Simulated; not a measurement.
Program: an electronic-structure code.

Input file:

```yaml
crystal:
  periodic: [false, false, false]
  atoms:
    - { symbol: B, position_ang: [0.05112, 0.089431, 0.090525] }
    - { symbol: H, position_ang: [0.079501, 0.62067, 1.179308] }
    - { symbol: F, position_ang: [1.12486, 0.196036, -0.723036] }
    - { symbol: F, position_ang: [-1.161589, -0.02252, -0.537315] }
    - { symbol: O, position_ang: [0.208462, -1.702529, 0.661171] }
    - { symbol: H, position_ang: [-0.397561, -2.152176, 0.031162] }
    - { symbol: H, position_ang: [-0.270392, -1.716412, 1.517384] }
basis:
  gaussian: { orbitals: "6-31G*" }
hamiltonian:
  xc: pbe
neb:
  order_check: false
  images: 9
  f_tol: 0.05
  max_iterations: 8
  optimiser: lbfgs
  climbing: true
  final_atoms:
    - { symbol: B, position_ang: [0.11129117, -0.43135632, -0.84547016] }
    - { symbol: H, position_ang: [-0.24505718, -0.38618104, 3.06561499] }
    - { symbol: F, position_ang: [1.18256207, 0.2734127, -1.20313938] }
    - { symbol: F, position_ang: [-1.09631226, -0.03559821, -1.27785159] }
    - { symbol: O, position_ang: [0.27126972, -1.53174809, -0.05444732] }
    - { symbol: H, position_ang: [-0.59018028, -1.94936066, 0.13753346] }
    - { symbol: H, position_ang: [0.00082777, -0.62666839, 2.396959] }
  initial_path:
    images:
      - { positions_ang: [[0.05112, 0.089431, 0.090525], [0.079501, 0.62067, 1.179308], [1.12486, 0.196036, -0.723036], [-1.161589, -0.02252, -0.537315], [0.208462, -1.702529, 0.661171], [-0.397561, -2.152176, 0.031162], [-0.270392, -1.716412, 1.517384]] }
      - { positions_ang: [[0.03623463, 0.07243843, 0.0737308], [0.05756645, 0.49448608, 1.25274007], [1.1242774, 0.16740125, -0.70801174], [-1.1618065, -0.02427814, -0.56163279], [0.1878697, -1.68563904, 0.63510694], [-0.40131409, -2.16503842, 0.00624377], [-0.2084266, -1.54687015, 1.52102196]] }
      - { positions_ang: [[0.02134926, 0.05544586, 0.05693659], [0.03563191, 0.36830217, 1.32617214], [1.1236948, 0.13876649, -0.69298748], [-1.162024, -0.02603629, -0.58595058], [0.1672774, -1.66874909, 0.60904287], [-0.40506718, -2.17790083, -0.01867447], [-0.14646119, -1.37732831, 1.52465993]] }
      - { positions_ang: [[0.00646389, 0.03845329, 0.04014239], [0.01369736, 0.24211825, 1.39960421], [1.12311221, 0.11013174, -0.67796321], [-1.1622415, -0.02779443, -0.61026837], [0.14668509, -1.65185913, 0.58297881], [-0.40882027, -2.19076325, -0.0435927], [-0.08449579, -1.20778646, 1.52829789]] }
      - { positions_ang: [[-0.00842147, 0.02146072, 0.02334818], [-0.00823719, 0.11593433, 1.47303628], [1.12252961, 0.08149698, -0.66293895], [-1.162459, -0.02955258, -0.63458617], [0.12609279, -1.63496917, 0.55691474], [-0.41257336, -2.20362567, -0.06851093], [-0.02253038, -1.03824461, 1.53193585]] }
      - { positions_ang: [[-0.02330684, 0.00446815, 0.00655398], [-0.03017173, -0.01024958, 1.54646834], [1.12194701, 0.05286223, -0.64791469], [-1.1626765, -0.03131072, -0.65890396], [0.10550049, -1.61807922, 0.53085068], [-0.41632644, -2.21648809, -0.09342917], [0.03943502, -0.86870277, 1.53557382]] }
      - { positions_ang: [[0.00361276, -0.08269674, -0.16385085], [-0.07314882, -0.08543587, 1.85029767], [1.13407002, 0.09697232, -0.75895963], [-1.14940365, -0.03216822, -0.78269348], [0.13865434, -1.60081299, 0.41379108], [-0.45109721, -2.1630626, -0.04723664], [0.03171357, -0.82029589, 1.70785085]] }
      - { positions_ang: [[0.03053236, -0.16986164, -0.33425568], [-0.11612591, -0.16062216, 2.154127], [1.14619303, 0.14108242, -0.87000457], [-1.13613081, -0.03302572, -0.90648301], [0.17180818, -1.58354677, 0.29673148], [-0.48586798, -2.10963711, -0.00104412], [0.02399212, -0.77188901, 1.88012789]] }
      - { positions_ang: [[0.05745196, -0.25702653, -0.5046605], [-0.159103, -0.23580846, 2.45795633], [1.15831604, 0.18519251, -0.98104951], [-1.12285796, -0.03388321, -1.03027254], [0.20496203, -1.56628054, 0.17967188], [-0.52063874, -2.05621163, 0.04514841], [0.01627067, -0.72348214, 2.05240493]] }
      - { positions_ang: [[0.08437157, -0.34419143, -0.67506533], [-0.20208009, -0.31099475, 2.76178566], [1.17043906, 0.22930261, -1.09209445], [-1.10958511, -0.03474071, -1.15406206], [0.23811587, -1.54901431, 0.06261228], [-0.55540951, -2.00278614, 0.09134094], [0.00854922, -0.67507526, 2.22468196]] }
      - { positions_ang: [[0.11129117, -0.43135632, -0.84547016], [-0.24505718, -0.38618104, 3.06561499], [1.18256207, 0.2734127, -1.20313938], [-1.09631226, -0.03559821, -1.27785159], [0.27126972, -1.53174809, -0.05444732], [-0.59018028, -1.94936066, 0.13753346], [0.00082777, -0.62666839, 2.396959]] }
  spring: -5.0
```

Run as:

```bash
$ dft run input.yaml --threads 1 --pin off --max-ram 2048MiB --backend cpu --events-out ev --progress --plain --runs-dir out
```

Question: What happens when this is run?

Answer: The program refused the input.

```
Error: invalid value for `neb.spring`: must be finite and > 0; got -5 eV/Å²
```

Timing: the PBE/6-31G* path search behind this (7 atoms in its input) lasted 0.03 s of wall time on one thread of Arm Neoverse V1. The host was shared with other jobs. The program was a development build.
